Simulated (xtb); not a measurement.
System: SbI2, charge 1, multiplicity 1. It need not be the lowest isomer of its formula. SMILES: [Sb+]([I])[I]

Atoms: Sb1, I2, I3. Bonds: Sb1-I2, Sb1-I3.

Optimised bond lengths (Å) and angles (degrees) at several levels: GFN-FF with xtb; GFN1-xTB with xtb; GFN2-xTB with xtb.

```json
[
 {"coordinate": "Sb1-I2", "GFN-FF": "2.740", "GFN1-xTB": "2.650", "GFN2-xTB": "[?]"},
 {"coordinate": "I2-Sb1-I3", "GFN-FF": "153.5", "GFN1-xTB": "106.9", "GFN2-xTB": "[?]"}
]
```

Problem. What belongs in the gaps?

Solution. 
- Sb1-I2, GFN2-xTB: 2.673
- I2-Sb1-I3, GFN2-xTB: 101.1
